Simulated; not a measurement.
Reactions of `C[SiH2]OCO`.

Gas-phase electronic energies from the program, PBE0-D4/def2-TZVP geometries. CCSD(T)/CBS adds triple-zeta CCSD(T) − MP2 to the extrapolated MP2 energy (def2 sets, frozen cores). This one scheme is used for every species. DFT in def2-TZVPP. For Br, Se outer-core shells are correlated without core-valence functions, which leaves a few kJ/mol of doubt a bond. Scalar relativity is left out up to krypton. Each species was taken in one conformer, which may not be the lowest.

```csv
reaction,CCSD(T)/CBS(def2) (eV)
`C[SiH2]OCO` + `C#C` → `C#CCO` + `C[SiH2]O`,-0.24
`C[SiH2]OCO` + `OCB(F)S` → `C[SiH2]B(F)S` + `OCOCO`,1.56
`C[SiH2]OCO` + `C=CBBr` → `C[SiH2]BBr` + `C=COCO`,?
`C[SiH2]OCO` + H₂Se → `C[SeH]` + `OCO[SiH3]`,?
`C[SiH2]OCO` + `[SiH3]C[O][ZnH]` → `C[SiH2][O][ZnH]` + `OCOC[SiH3]`,-0.45
`C[SiH2]OCO` + `C=CS` → `C=CS[SiH2]C` + `OCO`,?
`C[SiH2]OCO` → `CO[SiH](C)O`,-1.68
`C[SiH2]OCO` + `COB(N)F` → `OCO[SiH2]F` + `COB(C)N`,-0.13
`C[SiH2]OCO` + `C=CSC[SiH3]` → `C=CS[SiH2]C` + `OCOC[SiH3]`,0.91
`C[SiH2]OCO` + `[NH2][ZnH]` → `C[SiH2][NH][ZnH]` + `OCO`,0.23
```

(1) Fill in the missing values. (Estimate.)

Largest T1 diagnostic: 0.017, for `[SiH3]C[O][ZnH]`.

Results:

(1) The program gave: `C[SiH2]OCO` + `C=CBBr` → `C[SiH2]BBr` + `C=COCO`: +2.04 eV; `C[SiH2]OCO` + H₂Se → `C[SeH]` + `OCO[SiH3]`: +0.66 eV; `C[SiH2]OCO` + `C=CS` → `C=CS[SiH2]C` + `OCO`: +0.31 eV.

Wall-clock times of runs on species here: PBE0-D4/def2-TZVP vibrational analysis (14 runs), 4.5 s to 3.3 min each. They ran on 2 to 4 threads of various AMD EPYC, Arm Neoverse and Intel Xeon processors (where recorded), plus one NVIDIA H100 GPU for one of the runs. Some shared hosts and GPUs; development build.
